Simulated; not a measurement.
Consider the redistribution: `F[CH2][GaH][SiH2]Cl` + `[AlH2][SH]` → `F[CH2][GaH][SH]` + `[AlH2][SiH2]Cl`.

Gas-phase electronic energies from the program, PBE0-D4/def2-TZVP geometries. CCSD(T)/CBS is the MP2 limit (def2-TZVPP, def2-QZVPP) plus CCSD(T) − MP2 in def2-TZVPP, frozen cores. This one scheme is used for every species. Functionals use def2-TZVPP. For Ga outer-core shells are correlated without core-valence functions, which leaves a few kJ/mol of doubt a bond. Scalar relativity is left out up to krypton. One conformer a species, not always the lowest.

| level | ΔE (kcal/mol) |
| --- | --- |
| PBE-D4 | 6.2 |
| ωB97X-V | 6.7 |
| B2PLYP | 7.0 |
| HF/def2-TZVPP | 6.8 |
| CCSD/def2-TZVPP | 6.9 |
| CCSD(T)/def2-TZVPP | 6.7 |
| SCS-MP2/def2-QZVPP | 7.3 |
| MP2/CBS(def2) | 7.5 |

Problem. What does CCSD(T)/CBS give? (Best estimate.)

Solution. Computed: +6.9 kcal/mol. The listed levels differ from it by -0.7, -0.2, 0.1, -0.1, 0.0, -0.2, 0.4, 0.6 kcal/mol.

Largest T1 diagnostic among the species: 0.013.

CCSD(T)/CBS has its own doubt, a few kJ/mol and more with outer-core shells, so smaller differences from it don't rank the levels.

Wall times of runs on species here (5 to 10 atoms): PBE-D4/def2-TZVPP single point (4 runs), 0.8 to 2.8 s each; PBE0-D4/def2-TZVP vibrational analysis (3 runs), 32 s to 4.7 min each. They ran on 2 to 4 threads of various AMD EPYC and Arm Neoverse processors (where recorded). Some hosts were shared, and the program was a development build.
